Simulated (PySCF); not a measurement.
PySCF input file for FH₆NOSi₂, SMILES N[Si@@H](O)[SiH2]F, PBE/def2-TZVP. The structure is a stationary point at PBE-D3(BJ)/def2-SVP. The structure was generated by enumeration; whether it is a known compound was not checked. Other conformers were not sampled.

```python
import numpy as np
from pyscf import gto, scf, dft, lo
from pyscf.data import radii
from pyscf.prop.polarizability import rks as pol

mol = gto.M(
    atom='''
    N    -1.67118334   -1.12102787    1.04100477
    Si   -1.02081690    0.15020534    0.05349623
    O    -0.50470299    1.57879636    0.79991043
    Si    1.00567403   -0.59916392   -0.88970689
    F     2.08247589    0.49925410   -0.24575300
    H    -1.07753445   -1.59396833    1.72746681
    H    -2.62912498   -1.04164764    1.39384487
    H    -2.12590429    0.51196089   -0.89165010
    H     0.47087159    1.62659842    0.83861693
    H     1.45113230   -1.96878486   -0.44680962
    H     1.11618455   -0.52520120   -2.38905946
    ''',
    basis='def2-TZVP',
    charge=0,
    spin=0,
    max_memory=1600,
    verbose=4,
)
mf = dft.RKS(mol, xc='pbe').density_fit(auxbasis='def2-universal-jkfit')
mf.grids.level = 3
mf.conv_tol = 1e-10
mf.max_cycle = 100
mf.kernel()
mf.analyze()

# [left out here: the lines that compute and print the populations, bond orders and multipoles]
```

Log of the run:

```
PySCF version 2.14.0

[INPUT] verbose = 4
[INPUT] num. atoms = 11
[INPUT] num. electrons = 58
[INPUT] charge = 0
[INPUT] spin (= nelec alpha-beta = 2S) = 0
[INPUT] symmetry False subgroup None
[INPUT] Mole.unit = angstrom
[INPUT] Symbol           X                Y                Z      unit          X                Y                Z       unit  Magmom
[INPUT]  1 N     -1.671183340000  -1.121027870000   1.041004770000 AA   -3.158078816536  -2.118435652305   1.967213909666 Bohr   0.0
[INPUT]  2 Si    -1.020816900000   0.150205340000   0.053496230000 AA   -1.929064364328   0.283846955047   0.101093223397 Bohr   0.0
[INPUT]  3 O     -0.504702990000   1.578796360000   0.799910430000 AA   -0.953750425349   2.983492726860   1.511611636883 Bohr   0.0
[INPUT]  4 Si     1.005674030000  -0.599163920000  -0.889706890000 AA    1.900448487288  -1.132255712521  -1.681302353239 Bohr   0.0
[INPUT]  5 F      2.082475890000   0.499254100000  -0.245753000000 AA    3.935309093110   0.943453515566  -0.464405864290 Bohr   0.0
[INPUT]  6 H     -1.077534450000  -1.593968330000   1.727466810000 AA   -2.036245000284  -3.012163594930   3.264439160176 Bohr   0.0
[INPUT]  7 H     -2.629124980000  -1.041647640000   1.393844870000 AA   -4.968326159453  -1.968428757900   2.633985064430 Bohr   0.0
[INPUT]  8 H     -2.125904290000   0.511960890000  -0.891650100000 AA   -4.017376875138   0.967465868589  -1.684974487941 Bohr   0.0
[INPUT]  9 H      0.470871590000   1.626598420000   0.838616930000 AA    0.889818344938   3.073825528450   1.584756321124 Bohr   0.0
[INPUT] 10 H      1.451132300000  -1.968784860000  -0.446809620000 AA    2.742242617510  -3.720464183590  -0.844347811621 Bohr   0.0
[INPUT] 11 H      1.116184550000  -0.525201200000  -2.389059460000 AA    2.109283103971  -0.992486428293  -4.514668074701 Bohr   0.0

nuclear repulsion = 305.822623183763
number of shells = 83
number of NR pGTOs = 312
number of NR cGTOs = 203
basis = def2-TZVP
ecp = {}


[settings echo left out]
init E= -812.212519539278
  HOMO = -0.294611149616303  LUMO = -0.0923585799031217  gap/eV = 5.50357
cycle= 1 E= -811.906523641911  delta_E= 0.306  |g|= 1.11  |ddm|= 2.49
  HOMO = -0.086324948838265  LUMO = -0.0381864631871678  gap/eV = 1.30991
cycle= 2 E= -810.365822739425  delta_E= 1.54  |g|=  2.9  |ddm|= 3.02
  HOMO = -0.212232297406043  LUMO = -0.0462113351408185  gap/eV = 4.51766
cycle= 3 E= -812.082630705617  delta_E= -1.72  |g|= 0.404  |ddm|= 2.71
  HOMO = -0.24328496346  LUMO = -0.0602816977028408  gap/eV = 4.97977
cycle= 4 E= -812.107449268906  delta_E= -0.0248  |g|= 0.281  |ddm|= 0.46
  HOMO = -0.233458750502375  LUMO = -0.0647498925544139  gap/eV = 4.59080
cycle= 5 E= -812.121804530856  delta_E= -0.0144  |g|= 0.0519  |ddm|= 0.169
  HOMO = -0.234811834391868  LUMO = -0.0598373763631257  gap/eV = 4.76130
cycle= 6 E= -812.122626067239  delta_E= -0.000822  |g|= 0.0138  |ddm|= 0.0544
  HOMO = -0.235246447312973  LUMO = -0.0602341588408931  gap/eV = 4.76233
cycle= 7 E= -812.122665873577  delta_E= -3.98e-05  |g|= 0.00513  |ddm|= 0.0118
  HOMO = -0.234907491709937  LUMO = -0.0602701071743981  gap/eV = 4.75213
cycle= 8 E= -812.122669738667  delta_E= -3.87e-06  |g|= 0.00214  |ddm|= 0.00352
  HOMO = -0.23500383862901  LUMO = -0.0602566218822632  gap/eV = 4.75511
cycle= 9 E= -812.122670533504  delta_E= -7.95e-07  |g|= 0.000281  |ddm|= 0.00136
  HOMO = -0.235022537307806  LUMO = -0.0602622656262737  gap/eV = 4.75547
cycle= 10 E= -812.122670550184  delta_E= -1.67e-08  |g|= 0.000126  |ddm|= 0.000374
  HOMO = -0.235020024505457  LUMO = -0.0602606779152447  gap/eV = 4.75544
cycle= 11 E= -812.122670555255  delta_E= -5.07e-09  |g|= 2.16e-05  |ddm|= 0.000148
  HOMO = -0.235019378451874  LUMO = -0.0602597313125957  gap/eV = 4.75545
cycle= 12 E= -812.122670555365  delta_E= -1.1e-10  |g|= 5.5e-06  |ddm|= 2.4e-05
  HOMO = -0.235018702635835  LUMO = -0.0602596269050784  gap/eV = 4.75544
cycle= 13 E= -812.12267055537  delta_E= -5.23e-12  |g|= 2.94e-06  |ddm|= 7.07e-06
  HOMO = -0.235019474098738  LUMO = -0.0602599002098416  gap/eV = 4.75545
Extra cycle  E= -812.122670555364  delta_E= 6.37e-12  |g|= 5.59e-06  |ddm|= 5.86e-06
converged SCF energy = -812.122670555364
**** SCF Summaries ****
Total Energy =                        -812.122670555363811
Nuclear Repulsion Energy =             305.822623183762801
One-electron Energy =                -1733.625549410046460
Two-electron Energy =                  615.680255670919905
Two-electron Coulomb Energy =          685.247892784661417
DFT Exchange-Correlation Energy =      -69.567637113741569
HOMO-LUMO gap [eV] =                     4.755450225781481
**** MO energy ****
MO #1   energy= -65.4361158017062  occ= 2
MO #2   energy= -65.4247099150566  occ= 2
MO #3   energy= -24.2468769144141  occ= 2
MO #4   energy= -18.7494435568656  occ= 2
MO #5   energy= -13.979282475819   occ= 2
MO #6   energy= -5.07990313022635  occ= 2
MO #7   energy= -5.06704532998669  occ= 2
MO #8   energy= -3.49281863044316  occ= 2
[...]
pop of  0 N 4f+2          0.00049
pop of  0 N 4f+3          0.00028
pop of  1 Si 1s           1.99998
pop of  1 Si 2s           1.99958
pop of  1 Si 3s           1.00898
pop of  1 Si 4s           0.00409
pop of  1 Si 5s           0.00042
pop of  1 Si 2px          1.99980
pop of  1 Si 2py          1.99979
pop of  1 Si 2pz          1.99979
pop of  1 Si 3px          0.82838
pop of  1 Si 3py          0.58337
pop of  1 Si 3pz          0.68956
pop of  1 Si 4px          0.00789
pop of  1 Si 4py          0.01249
pop of  1 Si 4pz          0.00924
pop of  1 Si 5px          0.00041
pop of  1 Si 5py          0.00175
pop of  1 Si 5pz          0.00085
pop of  1 Si 6px          0.00008
pop of  1 Si 6py          0.00020
pop of  1 Si 6pz          0.00012
pop of  1 Si 3dxy         0.01111
pop of  1 Si 3dyz         0.01091
pop of  1 Si 3dz^2        0.01303
pop of  1 Si 3dxz         0.01215
pop of  1 Si 3dx2-y2      0.01148
pop of  1 Si 4dxy         0.00246
pop of  1 Si 4dyz         0.00218
pop of  1 Si 4dz^2        0.00059
pop of  1 Si 4dxz         0.00250
pop of  1 Si 4dx2-y2      0.00291
pop of  1 Si 4f-3         0.00046
pop of  1 Si 4f-2         0.00109
pop of  1 Si 4f-1         0.00055
pop of  1 Si 4f+0         0.00041
pop of  1 Si 4f+1         0.00050
pop of  1 Si 4f+2         0.00097
pop of  1 Si 4f+3         0.00082
pop of  2 O 1s            1.99993
pop of  2 O 2s            1.66590
pop of  2 O 3s            0.00375
pop of  2 O 4s            0.00112
pop of  2 O 5s            0.00015
pop of  2 O 2px           1.47037
pop of  2 O 2py           1.73306
pop of  2 O 2pz           1.82328
pop of  2 O 3px           0.00400
pop of  2 O 3py           0.00473
pop of  2 O 3pz           0.00578
pop of  2 O 4px           0.00056
pop of  2 O 4py           0.00128
pop of  2 O 4pz           0.00034
pop of  2 O 3dxy          0.00179
pop of  2 O 3dyz          0.00299
pop of  2 O 3dz^2         0.00230
pop of  2 O 3dxz          0.00092
pop of  2 O 3dx2-y2       0.00397
pop of  2 O 4dxy          0.00025
pop of  2 O 4dyz          0.00049
pop of  2 O 4dz^2         0.00028
pop of  2 O 4dxz          0.00009
pop of  2 O 4dx2-y2       0.00031
pop of  2 O 4f-3          0.00005
pop of  2 O 4f-2          0.00009
pop of  2 O 4f-1          0.00010
pop of  2 O 4f+0          0.00013
pop of  2 O 4f+1          0.00022
pop of  2 O 4f+2          0.00009
pop of  2 O 4f+3          0.00030
pop of  3 Si 1s           1.99998
pop of  3 Si 2s           1.99957
pop of  3 Si 3s           1.11962
pop of  3 Si 4s           0.00492
pop of  3 Si 5s           0.00036
pop of  3 Si 2px          1.99979
pop of  3 Si 2py          1.99979
pop of  3 Si 2pz          1.99979
pop of  3 Si 3px          0.71177
pop of  3 Si 3py          0.66949
pop of  3 Si 3pz          0.81781
pop of  3 Si 4px          0.01064
pop of  3 Si 4py          0.01043
pop of  3 Si 4pz          0.00954
pop of  3 Si 5px          0.00079
pop of  3 Si 5py          0.00092
pop of  3 Si 5pz          0.00048
pop of  3 Si 6px          0.00007
pop of  3 Si 6py          0.00010
pop of  3 Si 6pz          0.00008
pop of  3 Si 3dxy         0.00619
pop of  3 Si 3dyz         0.00692
pop of  3 Si 3dz^2        0.01074
pop of  3 Si 3dxz         0.00684
pop of  3 Si 3dx2-y2      0.01691
pop of  3 Si 4dxy         0.00269
pop of  3 Si 4dyz         0.00071
pop of  3 Si 4dz^2        0.00292
pop of  3 Si 4dxz         0.00135
pop of  3 Si 4dx2-y2      0.00159
pop of  3 Si 4f-3         0.00102
pop of  3 Si 4f-2         0.00021
pop of  3 Si 4f-1         0.00040
pop of  3 Si 4f+0         0.00108
pop of  3 Si 4f+1         0.00026
pop of  3 Si 4f+2         0.00023
pop of  3 Si 4f+3         0.00075
pop of  4 F 1s            1.99995
pop of  4 F 2s            1.85992
pop of  4 F 3s            0.00174
pop of  4 F 4s            0.00039
pop of  4 F 5s            0.00004
pop of  4 F 2px           1.86427
pop of  4 F 2py           1.85245
pop of  4 F 2pz           1.90214
pop of  4 F 3px           0.00244
pop of  4 F 3py           0.00206
pop of  4 F 3pz           0.00275
pop of  4 F 4px           0.00033
pop of  4 F 4py           0.00040
pop of  4 F 4pz           0.00020
pop of  4 F 3dxy          0.00218
pop of  4 F 3dyz          0.00112
pop of  4 F 3dz^2         0.00078
pop of  4 F 3dxz          0.00121
pop of  4 F 3dx2-y2       0.00126
pop of  4 F 4dxy          0.00041
pop of  4 F 4dyz          0.00021
pop of  4 F 4dz^2         0.00013
pop of  4 F 4dxz          0.00022
pop of  4 F 4dx2-y2       0.00020
pop of  4 F 4f-3          0.00004
pop of  4 F 4f-2          0.00006
pop of  4 F 4f-1          0.00002
pop of  4 F 4f+0          0.00003
pop of  4 F 4f+1          0.00002
pop of  4 F 4f+2          0.00002
pop of  4 F 4f+3          0.00004
pop of  5 H 1s            0.75387
pop of  5 H 2s            0.00492
pop of  5 H 3s            0.00385
pop of  5 H 2px           0.00029
pop of  5 H 2py           0.00115
pop of  5 H 2pz           0.00088
pop of  6 H 1s            0.75004
pop of  6 H 2s            0.00513
pop of  6 H 3s            0.00388
pop of  6 H 2px           0.00055
pop of  6 H 2py           0.00103
pop of  6 H 2pz           0.00073
pop of  7 H 1s            1.08916
pop of  7 H 2s            0.00332
pop of  7 H 3s            0.00087
pop of  7 H 2px           0.00208
pop of  7 H 2py           0.00048
pop of  7 H 2pz           0.00135
pop of  8 H 1s            0.63543
pop of  8 H 2s            0.00778
pop of  8 H 3s            0.00584
pop of  8 H 2px           0.00080
pop of  8 H 2py           0.00151
pop of  8 H 2pz           0.00168
pop of  9 H 1s            1.07474
pop of  9 H 2s            0.00346
pop of  9 H 3s            0.00083
pop of  9 H 2px           0.00057
pop of  9 H 2py           0.00273
pop of  9 H 2pz           0.00045
pop of  10 H 1s           1.06880
pop of  10 H 2s           0.00367
pop of  10 H 3s           0.00077
pop of  10 H 2px          0.00016
pop of  10 H 2py          0.00014
pop of  10 H 2pz          0.00340
 [note: PySCF takes these on meta-Lowdin orbitals]
 ** Mulliken atomic charges  **
charge of    0N =     -0.70043
charge of    1Si =      0.77914
charge of    2O =     -0.72865
charge of    3Si =      0.58327
charge of    4F =     -0.49702
charge of    5H =      0.23505
charge of    6H =      0.23865
charge of    7H =     -0.09726
charge of    8H =      0.34696
charge of    9H =     -0.08278
charge of   10H =     -0.07694
Dipole moment(X, Y, Z, Debye): -0.67571, -1.71059,  0.62646
Mulliken charges [-0.5731  0.3717 -0.4694  0.3036 -0.3247  0.2315  0.2345 -0.0358  0.3195
 -0.0315 -0.0263] spin [0. 0. 0. 0. 0. 0. 0. 0. 0. 0. 0.]
lowdin charges [-0.2577 -0.0648 -0.1306  0.1021 -0.0487  0.1596  0.1612 -0.028   0.1771
 -0.0356 -0.0347] spin [0. 0. 0. 0. 0. 0. 0. 0. 0. 0. 0.]
meta_lowdin charges [-0.7004  0.7791 -0.7286  0.5833 -0.497   0.235   0.2386 -0.0973  0.347
 -0.0828 -0.0769] spin [0. 0. 0. 0. 0. 0. 0. 0. 0. 0. 0.]
IAO charges [-0.8239  0.8995 -0.7796  0.684  -0.5295  0.2671  0.2703 -0.1268  0.362
 -0.1146 -0.1085] spin [0. 0. 0. 0. 0. 0. 0. 0. 0. 0. 0.]
bond order N1-Si2: Mayer 1.207, Wiberg (Lowdin) 1.579
bond order Si2-O3: Mayer 1.210, Wiberg (Lowdin) 1.655
bond order Si2-Si4: Mayer 0.912, Wiberg (Lowdin) 1.034
bond order O3-Si4: Mayer 0.039, Wiberg (Lowdin) 0.109
bond order Si4-F5: Mayer 1.033, Wiberg (Lowdin) 1.634
bond order N1-H6: Mayer 0.913, Wiberg (Lowdin) 0.950
bond order N1-H7: Mayer 0.912, Wiberg (Lowdin) 0.947
bond order Si2-H8: Mayer 0.925, Wiberg (Lowdin) 0.903
bond order Si2-H9: Mayer 0.025, Wiberg (Lowdin) 0.111
bond order O3-H9: Mayer 0.865, Wiberg (Lowdin) 0.997
bond order Si4-H10: Mayer 0.915, Wiberg (Lowdin) 0.949
bond order Si4-H11: Mayer 0.918, Wiberg (Lowdin) 0.951
dipole / D [-0.6757 -1.7106  0.6265] traceless quadrupole (Buckingham) / D A [[-0.1264  2.2007 -2.0716]
 [ 2.2007 -3.7329 -4.1164]
 [-2.0716 -4.1164  3.8594]]
ESP charges [-1.041   0.6541 -0.6129  0.1381 -0.2158  0.3924  0.4228 -0.0844  0.3793
 -0.0051 -0.0273]
Isotropic polarizability 67.0225063589
Polarizability anisotropy 6.6909278873
 [note: in bohr³; PySCF takes this from the diagonal elements only, so it depends on the axes. The off-diagonal elements are large here (xy -3.12, xz -8.03, yz 0.12), and the rotation-invariant anisotropy is much larger]
```

The calculation finished and met its thresholds.
